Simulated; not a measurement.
Values are calculated unless marked as measured or tabulated.
Ionisation ladder of americium, from Am44+ to Am65+. Each ion is in the ground configuration listed by NIST, and IE = E(next ion) - E(this ion). Code: a radial shooting solver on a logarithmic mesh with Libxc functionals. Model: scalar-relativistic Kohn-Sham, PBEsol, spin-polarised, spherical densities, finite nucleus; open shells are filled with parallel spins first (spin-orbit coupling, left out, can overturn this in heavy ions); Fermi nuclear charge, rms radius 5.9048 fm.

| species | configuration | IE, Delta-SCF (eV) | -e(HOMO) (eV) | HOMO | <r> HOMO (bohr) | IE, NIST (eV) | kind | error (eV) |
|---|---|---|---|---|---|---|---|---|
| Am44+ | [Kr] 4d10 4f5 | 2174.4 | 2137.2 | 4f up | 0.292 | 2160 | theory | +14.4 |
| Am45+ | [Kr] 4d10 4f4 | 2251.1 | 2213.4 | 4f up | 0.289 | 2240 | theory | +11.1 |
| Am46+ | [Kr] 4d10 4f3 | 2328.7 | 2290.6 | 4f up | 0.287 | 2320 | theory | +8.7 |
| Am47+ | [Kr] 4d10 4f2 | 2407.1 | 2368.7 | 4f up | 0.285 | 2410 | theory | -2.9 |
| Am48+ | [Kr] 4d10 4f1 | 2486.4 | 2447.6 | 4f up | 0.282 | 2480 | theory | +6.4 |
| Am49+ | [Kr] 4d10 | 2903.4 | 2868.8 | 4d | 0.304 | 2874 | theory | +29.4 |
| Am50+ | [Kr] 4d9 | 2977.4 | 2942.6 | 4d down | 0.302 | 2946 | theory | +31.4 |
| Am51+ | [Kr] 4d8 | 3051.7 | 3016.8 | 4d down | 0.300 | 3021 | theory | +30.7 |
| Am52+ | [Kr] 4d7 | 3126.4 | 3091.4 | 4d down | 0.299 | 3101 | theory | +25.4 |
| Am53+ | [Kr] 4d6 | 3201.2 | 3166.1 | 4d down | 0.297 | 3178 | theory | +23.2 |
| Am54+ | [Kr] 4d5 | 3295.7 | 3259.6 | 4d up | 0.295 | 3251 | theory | +44.7 |
| Am55+ | [Kr] 4d4 | 3372.9 | 3336.6 | 4d up | 0.294 | 3402 | theory | -29.1 |
| Am56+ | [Kr] 4d3 | 3450.4 | 3414.0 | 4d up | 0.292 | 3479 | theory | -28.6 |
| Am57+ | [Kr] 4d2 | 3528.3 | 3491.7 | 4d up | 0.291 | 3563 | theory | -34.7 |
| Am58+ | [Kr] 4d1 | 3606.3 | 3569.6 | 4d up | 0.289 | 3641 | theory | -34.7 |
| Am59+ | [Kr] | 4055.6 | 4020.5 | 4p | 0.291 | 3956 | theory | +99.6 |
| Am60+ | [Ar] 3d10 4s2 4p5 | 4132.0 | 4097.2 | 4p down | 0.290 | 4033 | theory | +99.0 |
| Am61+ | [Ar] 3d10 4s2 4p4 | 4207.1 | 4173.0 | 4p down | 0.289 | 4115 | theory | +92.1 |
| Am62+ | [Ar] 3d10 4s2 4p3 | 4304.6 | 4268.6 | 4p up | 0.288 | 4191 | theory | +113.6 |
| Am63+ | [Ar] 3d10 4s2 4p2 | 4382.3 | 4346.7 | 4p up | 0.286 | 4642 | theory | -259.7 |
| Am64+ | [Ar] 3d10 4s2 4p1 | 4458.8 | 4423.9 | 4p up | 0.285 | 4733 | theory | -274.2 |
| Am65+ | [Ar] 3d10 4s2 | 4982.1 | 4946.1 | 4s | 0.272 | 4960 | theory | +22.1 |

Reference values: NIST Atomic Spectra Database (exp. = measured, semi-emp. = semi-empirical, theory = theoretical value adopted there). The ionisation energy per charge of the ion left behind rises most, in proportion, at Am49+ ([Kr] 4d10), from 50.743 to 58.067 eV. Open shells are spherical and high-spin; term and fine-structure splittings are not resolved. Spin-orbit splitting is averaged out at the scalar-relativistic level.

Cost: 23 timed runs behind this took 0.16 to 0.19 s of wall time each (median 0.18 s), on one thread (processor not recorded).
